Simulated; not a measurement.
Th15+, configuration [Xe] 4f14 5d7 (the NIST ground configuration).

Method: scalar-relativistic Kohn-Sham, SCAN, spin-polarised, spherical densities, finite nucleus; open shells are filled with parallel spins first (spin-orbit coupling, left out, can overturn this in heavy ions); meta-GGA in the generalised Kohn-Sham scheme; Fermi nuclear charge, rms radius 5.7848 fm; computed with a radial shooting solver on a logarithmic mesh with Libxc functionals.

Energy parts (hartree):
total: -26369.6764
kinetic: 30715.1920
electron-nucleus: -65755.0580
Hartree: 9115.6872
exchange-correlation: -445.4976

Orbitals (lengths in bohr, moments of r in powers of bohr; <r^-3> diverges for s and p1/2; r(90%) holds 90 % of the orbital's charge):
1s up: occ. 1; eigenvalue (hartree) -4053.395; r(90%) 0.0261
1s down: occ. 1; eigenvalue (hartree) -4053.394; r(90%) 0.0261
2s up: occ. 1; eigenvalue (hartree) -760.9007; r(90%) 0.0924
2s down: occ. 1; eigenvalue (hartree) -760.8835; r(90%) 0.0924
2p up: occ. 3; eigenvalue (hartree) -638.5868; <r^-3> 43310; r(90%) 0.0897
2p down: occ. 3; eigenvalue (hartree) -638.5689; <r^-3> 43310; r(90%) 0.0897
3s up: occ. 1; eigenvalue (hartree) -198.4623; r(90%) 0.224
3s down: occ. 1; eigenvalue (hartree) -198.4537; r(90%) 0.224
3p up: occ. 3; eigenvalue (hartree) -164.1505; <r^-3> 10430; r(90%) 0.234
3p down: occ. 3; eigenvalue (hartree) -164.1397; <r^-3> 10430; r(90%) 0.234
3d up: occ. 5; eigenvalue (hartree) -133.2220; <r^-3> 1179; r(90%) 0.220
3d down: occ. 5; eigenvalue (hartree) -133.2039; <r^-3> 1179; r(90%) 0.220
4s up: occ. 1; eigenvalue (hartree) -57.27116; r(90%) 0.473
4s down: occ. 1; eigenvalue (hartree) -57.24059; r(90%) 0.473
4p up: occ. 3; eigenvalue (hartree) -45.98756; <r^-3> 2716; r(90%) 0.513
4p down: occ. 3; eigenvalue (hartree) -45.96072; <r^-3> 2714; r(90%) 0.513
4d up: occ. 5; eigenvalue (hartree) -34.21662; <r^-3> 279.6; r(90%) 0.547
4d down: occ. 5; eigenvalue (hartree) -34.18465; <r^-3> 279.6; r(90%) 0.546
4f up: occ. 7; eigenvalue (hartree) -21.66609; <r^-3> 61.77; r(90%) 0.571
4f down: occ. 7; eigenvalue (hartree) -21.63007; <r^-3> 61.86; r(90%) 0.570
5s up: occ. 1; eigenvalue (hartree) -19.71212; r(90%) 0.967
5s down: occ. 1; eigenvalue (hartree) -19.54827; r(90%) 0.964
5p up: occ. 3; eigenvalue (hartree) -16.16282; <r^-3> 658.2; r(90%) 1.07
5p down: occ. 3; eigenvalue (hartree) -15.98248; <r^-3> 663.6; r(90%) 1.07
5d up: occ. 5; eigenvalue (hartree) -12.18014; <r^-3> 60.69; r(90%) 1.23
5d down: occ. 2; eigenvalue (hartree) -12.00124; <r^-3> 60.77; r(90%) 1.23

The highest occupied level is 5d down at -326.57 eV. The electron density at the nucleus is 5.724e+06 e/bohr^3 (large components only).

The run behind this took 0.32 s of wall time on one thread (processor not recorded).
